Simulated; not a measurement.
The polonium ion Po32+, configuration [Kr] 4d10 4f6.

All-electron calculation, non-relativistic Kohn-Sham, LDA (Slater exchange, Perdew-Wang correlation), spin-unpolarised, spherical densities, point nucleus; relativity is left out, which matters for an element this heavy. Program: a radial shooting solver on a logarithmic mesh with Libxc functionals.

Energy parts (eV):
| part | energy |
|---|---|
| total | -548263.65 |
| kinetic | 548133.79 |
| electron-nucleus | -1243300.34 |
| Hartree | 155663.27 |
| exchange-correlation | -8760.37 |

Orbitals (lengths in bohr, moments of r in powers of bohr; r(90%) holds 90 % of the orbital's charge):
orbital  occ.  eigenvalue (eV)  r(90%)  <1/r>
1s          2        -84147.50  0.0320  83.40
2s          2        -15201.39   0.116  19.69
2p          6        -14697.73   0.103  19.74
3s          2        -4506.880   0.275  7.713
3p          6        -4267.135   0.267  7.672
3d         10        -3819.133   0.241  7.605
4s          2        -1786.775   0.558  3.601
4p          6        -1679.164   0.561  3.538
4d         10        -1481.553   0.564  3.411
4f          6        -1220.185   0.548  3.212

The highest occupied level is 4f at -1220.2 eV. The density falls to 0.001 e/bohr^3 at r = 1.13 bohr. Virial ratio -V/T = 2.00024.

The run behind this took 0.08 s on one thread (processor not recorded).
